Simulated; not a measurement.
Cl₃Yb, charge +1, singlet, at a GFN2-xTB geometry of the parent state (such geometries of metal compounds can be far from the true shape) (a state made from the parent by changing its charge) (core potentials on Yb); BLYP/def2-SVP run with an electronic-structure code.

Input for the program:
Input:
```yaml
crystal:
  periodic: [false, false, false]
  atoms:
    - {symbol: Yb, position_ang: [-0.12324216, -0.35809588, -0.23776233]}
    - {symbol: Cl, position_ang: [2.14983358, 0.17598856, -0.22512691]}
    - {symbol: Cl, position_ang: [-0.58401090, -0.39442758, 2.05104770]}
    - {symbol: Cl, position_ang: [-1.05835494, 1.69295148, -0.84689942]}
basis:
  gaussian:
    orbitals: def2-SVP
hamiltonian:
  xc: blyp
total_charge: 1
```

Write the output that the program gives for this input, abridged.


```
Functional definition: BLYP
1254 factors; their error is unknown
mean field evaluation 1: about -68975.5471 eV, gradient 4.4e2 eV
mean field evaluation 2: about -67285.0702 eV, gradient 1.4e3 eV
mean field evaluation 4: about -68676.3578 eV, gradient 4.6e2 eV
mean field evaluation 8: about -69086.1070 eV, gradient 1.1e2 eV
mean field evaluation 16: about -69098.8041 eV, gradient 6.1e0 eV
mean field evaluation 32: about -69098.8782 eV, gradient 1.1e-5 eV
mean field evaluation 64: about -69097.2990 eV, gradient 1.3e1 eV
mean field evaluation 96: about -69098.8383 eV, gradient 4.8e-1 eV
mean field evaluation 128: about -69098.5242 eV, gradient 1.4e0 eV
mean field evaluation 160: about -69098.8418 eV, gradient 1.6e-1 eV
mean field evaluation 192: about -69098.8459 eV, gradient 2.7e0 eV
mean field evaluation 224: about -69098.5353 eV, gradient 3.7e0 eV
mean field evaluation 256: about -69098.8438 eV, gradient 6.3e0 eV
mean field evaluation 288: about -69098.7826 eV, gradient 1.0e1 eV
mean field -69098.87820481 eV, -2539.3369371248 hartree, gradient 8.4e-6 eV, S^2 0.000000; 17 other end points of the search recorded, 0 dependent functions left out
reference -69098.87860651 eV, -2539.3369518873 hartree; 46, 46 occupied and 89, 89 virtual orbitals, 1254 factors
Total energy: -69098.87860651 eV, -2539.3369518873 hartree
```
